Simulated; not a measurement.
Consider the hydrogenolysis of a C–O bond: `OBSCO` + H₂ → `CSBO` + H₂O.

Computed with an electronic-structure code on PBE0-D4/def2-TZVP structures; ΔE is electronic, products minus reactants. CCSD(T)/CBS is the MP2 limit (def2-TZVPP, def2-QZVPP) plus CCSD(T) − MP2 in def2-TZVPP, frozen cores. This one scheme is used for every species. Functionals use def2-TZVPP. One conformer a species, not always the lowest.

```csv
level,ΔE (kJ/mol)
B2PLYP,-99.4
PBE,-93.2
SCS-MP2/def2-TZVPP,-100.2
CCSD(T)/def2-TZVPP,-99.3
```

Task: What does CCSD(T)/CBS give? (Best estimate.)

Result: Computed: -101.9 kJ/mol. The listed levels differ from it by 2.5, 8.7, 1.7, 2.6 kJ/mol.

Largest T1 diagnostic among the species: 0.013.

From PBE to PBE0 (25 % exact exchange), in def2-TZVPP and without D4, ΔE moves by −6.9 kJ/mol. The D4 term adds +6.1 kJ/mol with B3LYP and +3.3 kJ/mol with PBE0; it sums over pairs of atoms, weighted by their polarisabilities, and B3LYP, whose exchange is more repulsive, gets the larger term.

B3LYP here is the variant with VWN-RPA as its local correlation; programs differ in this.

CCSD(T)/CBS has its own doubt, a few kJ/mol and more with outer-core shells, so smaller differences from it don't rank the levels.

Wall times of runs on species here (2 to 10 atoms): CCSD(T)/def2-QZVPP single point (2 runs), 0.15 to 1.4 s each on 2 threads; CCSD(T)/def2-TZVPP single point (4 runs), 0.1 to 92 s each on 2 to 4 threads. The processor was Arm Neoverse V2 (where recorded). Some hosts were shared with other jobs. The program was a development build.
